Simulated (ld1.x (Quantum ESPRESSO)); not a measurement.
# berkelium: TM pseudisation with revPBE, scalar-relativistic reference atom.

- Element: berkelium
- Generator: ld1.x (Quantum ESPRESSO) 7.5
- Type: norm-conserving Troullier–Martins (Kleinman–Bylander form)
- Functional: revPBE
- Relativity: scalar-relativistic
- Frozen core: [Xe] 4f14 5d10
- Valence charge: 19
- Reference configuration: 5f9 6s2 6p6 6d0 7s2 7p0
- Partial waves: 6p (bound): rc 1.60 bohr; 6d (bound, empty): rc 3.00 bohr; 5f (bound): rc 1.40 bohr; 6s (bound): rc 1.90 bohr
- Local potential: the s channel
- Core correction: a·sin(br)/r model core inside 0.65 bohr

Occupied shells without a wave of their own: 7s. They enter only through the test configuration that unscreens the potential, and ld1.x also counts them in the model core charge.

Calculated quality:

- Cutoffs needed: 140 Ry and 160 Ry (the cutoffs (Ry, on a coarse ladder) from which the occupation-weighted sum of valence levels, in a spherical-Bessel basis at the reference potential, stays within 10 and 1 mRy of its value at 400 Ry)
- Ghost test: no extra level below or beside the all-electron valence levels (p, d, f, s tested) (spherical-Bessel basis up to 400 Ry, 20 bohr box)
- Configuration tests: 3 of 7 tests not solved or not reliable; not counted: 5f9 6s2 6p6 6d0 7s0 7p1 (solver errors, printed error -10.0 eV); 5f9 6s2 6p6 6d0 7s1 7p1 (solver errors, printed error -3.8 eV)

The potential misses its own reference levels by up to 0.6 eV. ld1.x takes every shell without a wave as core, so the model core holds the 7s electrons as well and exchange and correlation see them twice. This cancels in the reference configuration, but the file is broken for other ones, and its errors say nothing about a proper core correction.

Generation and tests took about 3.9 s on one core of a shared server CPU.
